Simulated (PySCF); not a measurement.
TiF₃, SMILES [F][Ti+]([F])[F], charge +1, multiplicity 1. Atoms are numbered in the order given.

```xyz
4

Ti     0.0000     0.0000     0.2819
F      1.3821     0.7980    -0.2297
F      0.0000    -1.5959    -0.2297
F     -1.3821     0.7980    -0.2297
```
Charge +1, spin multiplicity 1.

Coordinates come from a PBE0-D3(BJ)/def2-SVP optimisation. The spin state was assumed, not searched. The isomer is the one that the SMILES or the coordinates give; other isomers of the formula were not compared.

These are B3LYP/def2-TZVPD in PySCF values and carry that method's errors.

Mulliken values depend strongly on the basis, most of all with diffuse functions as here. ESP charges are fitted to the potential on shells at 1.4 to 2.0 van der Waals radii. Atomic charges (e):

| atom | ESP fit | meta-Löwdin | Mulliken | IAO |
|---|---|---|---|---|
| Ti1 | [?] | 1.80 | 2.18 | 1.83 |
| F2 | [?] | -0.27 | -0.39 | -0.28 |
| F3 | [?] | -0.27 | -0.39 | -0.28 |
| F4 | [?] | -0.27 | -0.39 | -0.28 |

Problem. What belongs in the gaps? (Estimate from the structure and the level; the computed values follow.)

Solution. 
- Ti1, ESP fit: 1.92
- F2, ESP fit: -0.31
- F3, ESP fit: -0.31
- F4, ESP fit: -0.31
